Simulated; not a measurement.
`BO[SiH](N)[SiH3]` + CH₃SH → `CS[SiH](N)[SiH3]` + `BO`  (ligand exchange at the Si–O bond)

Computed with an electronic-structure code on PBE0-D4/def2-TZVP structures; ΔE is electronic, products minus reactants. CCSD(T)/CBS is the MP2 limit (def2-TZVPP, def2-QZVPP) plus CCSD(T) − MP2 in def2-TZVPP, frozen cores. This one scheme is used for every species. Functionals use def2-TZVPP. B3LYP here is the variant with VWN-RPA as its local correlation; programs differ in this. Each species was taken in one conformer, which may not be the lowest.

`BO[SiH](N)[SiH3]`:

Z-matrix (Å, degrees):
```
Si
O 1 1.673
Si 1 2.346 2 110.3
N 1 1.703 2 113.5 3 121.6
H 1 1.483 2 104.3 3 -122.4
B 2 1.343 1 131.4 3 -12.2
H 3 1.487 1 112.1 2 -48.0
H 3 1.490 1 110.6 2 73.6
H 3 1.488 1 108.5 2 -167.9
H 4 1.006 1 121.9 2 -78.0
H 4 1.007 1 121.7 2 75.8
H 6 1.199 2 118.6 1 -178.6
H 6 1.207 2 120.2 1 1.3
```

CH₃SH:

Z-matrix (Å, degrees):
```
C
S 1 1.806
H 1 1.089 2 111.5
H 1 1.089 2 111.5 3 -123.8
H 1 1.090 2 106.2 3 118.1
H 2 1.342 1 97.1 3 61.9
```

`CS[SiH](N)[SiH3]`:

Z-matrix (Å, degrees):
```
C
S 1 1.816
H 1 1.089 2 111.0
H 1 1.089 2 110.4 3 122.2
H 1 1.090 2 107.0 3 -119.0
Si 2 2.128 1 100.5 3 -75.6
Si 6 2.344 2 112.1 1 62.0
N 6 1.717 2 110.2 1 -57.3
H 6 1.492 2 101.4 1 179.5
H 7 1.489 6 110.7 2 -46.5
H 7 1.491 6 111.4 2 -166.3
H 7 1.487 6 109.8 2 73.4
H 8 1.008 6 121.0 2 -59.3
H 8 1.007 6 120.8 2 150.8
```

`BO`:

Z-matrix (Å, degrees):
```
B
O 1 1.348
H 1 1.196 2 116.8
H 1 1.202 2 120.7 3 -180.0
H 2 0.961 1 113.5 3 180.0
```

| level | ΔE (eV) |
| --- | --- |
| B3LYP-D4 | 0.32 |
| B3LYP | 0.40 |
| HF/def2-TZVPP | 0.55 |
| CCSD(T)/def2-TZVPP | 0.35 |

Q: What does CCSD(T)/CBS give? (Best estimate.)

A: the program gave: +0.32 eV. The listed levels differ from it by 0.00, 0.08, 0.23, 0.03 eV.

Largest T1 diagnostic among the species: 0.014.

In def2-TZVPP, CCSD(T) changes the Hartree–Fock value by −0.20 eV (the triples alone add −0.04 eV) and MP2 changes it by −0.25 eV. The D4 term adds −0.07 eV with B3LYP and −0.04 eV with PBE0; it sums over pairs of atoms, weighted by their polarisabilities, and B3LYP, whose exchange is more repulsive, gets the larger term.

CCSD(T)/CBS has its own doubt, a few kJ/mol and more with outer-core shells, so smaller differences from it don't rank the levels.

Wall times of runs on species here (5 to 14 atoms): PBE0-D4/def2-TZVPP single point (4 runs), 0.35 to 4.5 s each on 2 to 4 threads, plus one NVIDIA H100 GPU for one of the runs; CCSD(T)/def2-TZVPP single point (4 runs), 1.4 s to 4.7 min each on 2 to 4 threads, plus one NVIDIA H100 GPU for one of the runs; PBE0-D4/def2-TZVP relaxation (4 runs), 2.7 to 37 s each on 2 to 4 threads, plus one NVIDIA H100 GPU for one of the runs; CCSD(T)/def2-QZVPP single point (2 runs), 14 to 37 s each on 2 to 4 threads. They ran on various AMD EPYC, Arm Neoverse and Intel Xeon processors (where recorded). Some hosts and some GPUs were shared with other jobs. The program was a development build.
